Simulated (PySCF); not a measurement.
C₅H₈GeO.
Atom-mapped SMILES: `[CH3:1][C:2]#[C:3][GeH2:4][C:5]([CH3:6])=[O:7]` (hydrogens: H8, H9, H10 on C1; H11, H12 on Ge4; H13, H14, H15 on C6)

Level: PBE0/pcSseg-1 and wB97X-D/def2-SVPD in PySCF, non-relativistic, on one gas-phase PBE0-D3(BJ)/def2-SVP geometry that isn't relaxed in the solvent. The solvent is an IEF-PCM continuum (van der Waals radii × 1.2). Only the electrostatic response of the medium enters. Spin–orbit coupling is left out although an atom past zinc is present.

Gas phase at PBE0/pcSseg-1: HOMO -6.74 eV, LUMO -1.01 eV, dipole 3.77 D.

What does the continuum do to the energy, the frontier levels and the dipole at PBE0/pcSseg-1 in benzene and chloroform?

```json
{"solvent": "benzene", "ε": "2.271", "E(solvent) − E(gas) (kcal/mol)": "-2.61", "polarisation term (kcal/mol)": "-2.80", "distortion of the solute (kcal/mol)": "0.19", "HOMO (eV)": "-6.78", "LUMO (eV)": "-1.02", "dipole (D)": "4.25"}
{"solvent": "chloroform", "ε": "4.711", "E(solvent) − E(gas) (kcal/mol)": "-4.12", "polarisation term (kcal/mol)": "-4.59", "distortion of the solute (kcal/mol)": "0.47", "HOMO (eV)": "-6.81", "LUMO (eV)": "-1.04", "dipole (D)": "4.54"}
```

The first energy column is the sum of the next two and covers electrostatics alone. From benzene to chloroform the lowering changes by a factor 1.58, Onsager's factor (ε − 1)/(2ε + 1) by 1.55 and ε itself by 2.1.

Which radius a makes the point-dipole formula ΔE = −[(ε − 1)/(2ε + 1)]·μ²/a³ give the value in chloroform, with the gas-phase dipole?

μ = 1.482 au and |ΔE| = 0.00657 Eh give a = 2.60 Å; the farthest nucleus lies 4.00 Å from the centroid of the nuclei, so such a sphere wouldn't even hold the nuclei. The formula assumes a rigid point dipole at the centre of a sphere.

Which Mulliken charges (PBE0/pcSseg-1) respond most in benzene (means over atoms taken as equivalent)?

| atoms | environment | gas (e) | solvent (e) | change |
| --- | --- | --- | --- | --- |
| O7 | carbonyl oxygen | -0.340 | -0.366 | -0.026 |
| C3 | alkyne carbon | -0.389 | -0.405 | -0.016 |
| H8/H9/H10 | methyl hydrogen | +0.156 | +0.163 | +0.007 |
| C5 | carbonyl carbon | -0.059 | -0.053 | +0.006 |
| H13/H14/H15 | methyl hydrogen | +0.145 | +0.150 | +0.005 |
| C2 | alkyne carbon | -0.230 | -0.236 | -0.006 |
| C6 | methyl carbon next to a carbonyl | -0.256 | -0.259 | -0.003 |
| H11/H12 | Ge–H hydrogen | +0.015 | +0.018 | +0.003 |
| C1 | propargylic carbon | -0.183 | -0.181 | +0.002 |
| Ge4 | germanium bonded to 2 C and 2 H | +0.523 | +0.525 | +0.002 |

Which Mayer bond orders change most in benzene?

```tsv
bond	length (Å)	gas	solvent	change
C5–O7	1.205	1.940	1.922	-0.018
C2–C3	1.219	2.741	2.731	-0.010
C5–C6	1.501	0.984	0.993	+0.009
C1–C2	1.452	1.167	1.171	+0.004
C1–H10	1.101	0.923	0.919	-0.004
C6–H13	1.102	0.937	0.933	-0.004
C3–Ge4	1.896	0.847	0.850	+0.003
C1–H8	1.101	0.924	0.921	-0.003
```

Gas phase at wB97X-D/def2-SVPD: HOMO -8.61 eV, LUMO 0.73 eV, dipole 3.98 D.

What does the continuum do to the energy, the frontier levels and the dipole at wB97X-D/def2-SVPD in benzene?

| solvent | ε | E(solvent) − E(gas) (kcal/mol) | polarisation term (kcal/mol) | distortion of the solute (kcal/mol) | HOMO (eV) | LUMO (eV) | dipole (D) |
| --- | --- | --- | --- | --- | --- | --- | --- |
| benzene | 2.271 | -2.76 | -2.98 | 0.22 | -8.66 | 0.71 | 4.52 |

How does the static polarisability (wB97X-D/def2-SVPD, frozen core, with the continuum's full static response) change?

| medium | isotropic (au) | principal values (au) | ⟨r²⟩ of the electrons (bohr²) |
| --- | --- | --- | --- |
| gas | 95.2 | 69.7, 89.0, 126.8 | 1504.3 |
| benzene | 108.0 | 79.5, 101.0, 143.6 | 1503.8 |

The isotropic value in benzene is 1.13 times the gas-phase one; no cavity-field correction is applied. ⟨r²⟩ is taken about the centre of nuclear charge.

Hardware: an Arm Neoverse N1 with one thread (shared host). Cost: 50 s of wall time, 0.97 GiB resident at most. This is the whole shielding run at PBE0/pcSseg-1 in chloroform, SCF included.

Shape of the structure used: `[CH3:1][C:2]#[C:3][GeH2:4][C:5]([CH3:6])=[O:7]`: C3–Ge4–C5–C6 -6°.

wB97X-D is run here without its empirical dispersion term; that term would change no orbital, density or response property at a fixed geometry.
